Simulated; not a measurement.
The gradient vanishes at this geometry of C2H4OSi (point group Cs).

```xyz
8

O      2.2772     0.6076     0.2890
C     -0.8917     0.9063    -0.0999
C     -0.8068    -0.7272    -0.1083
Si     0.6616     0.3593     0.0861
H      2.8226    -0.1949     0.3473
H     -1.7656     1.5393    -0.2008
H     -1.2601    -1.2555     0.7436
H     -1.0371    -1.2347    -1.0570
```
Charge 0, spin multiplicity 1.

Question: Minimum or saddle, according to PBE/def2-TZVP, restricted?

Answer: First-order saddle, 69i cm⁻¹. Modes (cm⁻¹): 69i, 148, 222, 523, 528, 760 (the lowest ones). The lowest imaginary mode moves mainly H5, H6. Stepping along it and relaxing lowers the energy by 45.2 kcal/mol: it rearranges (lost C3–Si4), and the point group is then Cs (minimum).
